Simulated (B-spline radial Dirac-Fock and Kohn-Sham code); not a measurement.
Calculated with a radial finite-basis atomic code, using ΔSCF Dirac-Fock with Breit, self-energy and vacuum polarisation, finite nucleus, configuration average. No correlation.

Question: An atom or ion in its tabulated ground configuration has these computed binding energies (the last is its least bound level). Which is it?

| level | binding energy (eV) |
| --- | --- |
| K | 29552.2 |
| L1 | 5812.7 |
| L2 | 5519.7 |
| L3 | 5307.8 |
| M1 | 2128.5 |
| M2 | 2011.6 |
| M3 | 1962.5 |

Answer: In³¹⁺: Z = 49 with 18 electrons, [Ne] 3s2 3p6. The hydrogen-like estimate √(E/Ry) = 46.6 for the K level lies 2.4 below Z (screening lowers it, relativity raises it); the outermost level, at 1962.5 eV, fixes the charge.

Question: Identify the element and charge state from the binding energies below (tabulated ground configuration; the least bound level is included).

| level | binding energy (eV) |
| --- | --- |
| L3 | 23997.2 |
| M2 | 8331.4 |
| N4 | 1418.6 |
| N7 | 841.7 |
| O3 | 441.0 |
| P2 | 136.7 |
| O7 | 105.3 |

Answer: Sg⁶⁺: Z = 106 with 100 electrons, [Rn] 5f14.
